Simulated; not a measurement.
The gadolinium ion Gd4+, configuration [Xe] 4f6.

Method: non-relativistic Kohn-Sham, PBEsol, spin-unpolarised, spherical densities, point nucleus; relativity is left out, which matters for an element this heavy; computed with a radial shooting solver on a logarithmic mesh with Libxc functionals.

Energy parts (hartree):
| part | energy |
|---|---|
| total | -10816.6171 |
| kinetic | 10813.1491 |
| electron-nucleus | -25564.6863 |
| Hartree | 4168.7562 |
| exchange-correlation | -233.8361 |

Orbitals (lengths in bohr, moments of r in powers of bohr; r(max) is where P^2 peaks; r(90%) holds 90 % of the orbital's charge):
orbital  occ.  eigenvalue (hartree)  r(90%)      <r^4>   r(max)      <r^2>
1s          2             -1731.180  0.0421  1.425e-06  0.01572  0.0007514
2s          2             -277.2099   0.155  0.0002406  0.08612    0.01195
2p          6             -263.8460   0.138  0.0001534  0.06703   0.008887
3s          2             -62.56944   0.381   0.008969   0.2399    0.07742
3p          6             -56.61975   0.373   0.008210   0.2272    0.07248
3d         10             -45.52364   0.345   0.005934   0.1813    0.05792
4s          2             -13.73566   0.840     0.2173   0.5467     0.3873
4p          6             -11.40541   0.870     0.2478   0.5518     0.4080
4d         10              -7.24713   0.947     0.3447   0.5582     0.4626
4f          6              -2.15224    1.28      1.254   0.5478     0.7451
5s          2              -3.09824    1.95      6.318    1.250      2.095
5p          6              -2.42463    2.16      9.399    1.349      2.528

The highest occupied level is 4f at -58.565 eV. Summed over all electrons, <r^2> = 32.93 bohr^2, which gives a Langevin (diamagnetic) susceptibility term of -26.1 x 10^-6 cm^3/mol. Virial ratio -V/T = 2.00032.

The calculation behind this needed 0.17 s on one thread (processor not recorded).
